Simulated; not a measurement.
Values are calculated unless marked as measured or tabulated.
Spin-orbit splitting of the highest occupied p, d or f shell (eV) across the periodic table, ions of charge +1 in their NIST ground configurations, period by period with the f blocks last; some elements are not shown. Level of theory: Dirac Kohn-Sham, PBEsol, spin-unpolarised, spherical densities, finite nucleus; open shells fill j = l - 1/2 first; Fermi nuclear charge, rms radius of each element as measured or else 0.836 A^(1/3) + 0.57 fm (a radial shooting solver on a logarithmic mesh with Libxc functionals).

C 0.0116(2p)  N 0.0239(2p)  O 0.0439(2p)  F 0.0743(2p)  Ne 0.118(2p)
Mg 0.289(2p)  Al 0.441(2p)  Si 0.0413(3p)  P 0.0659(3p)  S 0.0993(3p)  Cl 0.143(3p)  Ar 0.199(3p)
K 0.270(3p)  Ca 0.387(3p)  Sc 0.0331(3d)  Ti 0.0487(3d)  V 0.0583(3d)  Cr 0.0802(3d)  Mn 0.120(3d)  Fe 0.154(3d)  Co 0.177(3d)  Ni 0.221(3d)  Cu 0.273(3d)  Zn 0.359(3d)  Ga 0.463(3d)  Ge 0.247(4p)  As 0.336(4p)  Se 0.445(4p)  Br 0.573(4p)  Kr 0.722(4p)
Rb 0.893(4p)  Sr 1.17(4p)  Zr 0.141(4d)  Nb 0.167(4d)  Mo 0.215(4d)  Tc 0.295(4d)  Ru 0.332(4d)  Rh 0.402(4d)  Pd 0.481(4d)  Ag 0.568(4d)  Cd 0.707(4d)  In 0.864(4d)  Sn 0.579(5p)  Sb 0.741(5p)  Te 0.933(5p)  I 1.15(5p)  Xe 1.39(5p)
Cs 1.66(5p)  Ba 2.10(5p)  Lu 1.53(4f)  Hf 0.565(5d)  Ta 0.632(5d)  W 0.767(5d)  Re 0.919(5d)  Os 1.08(5d)  Ir 1.26(5d)  Pt 1.37(5d)  Au 1.57(5d)  Hg 1.88(5d)  Tl 2.21(5d)  Pb 1.86(6p)  Bi 2.27(6p)  Po 2.78(6p)  At 3.34(6p)  Rn 3.96(6p)
Fr 4.64(6p)  Ra 5.70(6p)  Lr 2.66(5f)  Rf 1.11(6d)  Db 1.33(6d)  Sg 1.56(6d)  Bh 1.81(6d)  Hs 2.10(6d)
La 0.193(5d)  Ce 0.208(5d)  Pr 0.342(4f)  Nd 0.404(4f)  Pm 0.469(4f)  Sm 0.539(4f)  Eu 0.615(4f)  Gd 0.313(5d)  Tb 0.783(4f)  Dy 0.877(4f)  Ho 0.976(4f)  Er 1.08(4f)  Tm 1.20(4f)  Yb 1.32(4f)
Ac 6.86(6p)  Th 0.630(6d)  Pa 0.716(5f)  U 0.842(5f)  Np 0.612(6d)  Pu 1.00(5f)  Am 1.15(5f)  Cm 1.39(5f)  Bk 1.45(5f)  Cf 1.61(5f)  Es 1.78(5f)  Fm 1.96(5f)  Md 2.14(5f)  No 2.34(5f)

Time and hardware: 101 timed runs behind this took 0.05 to 0.33 s of wall time each (median 0.2 s), on one thread (processor not recorded).
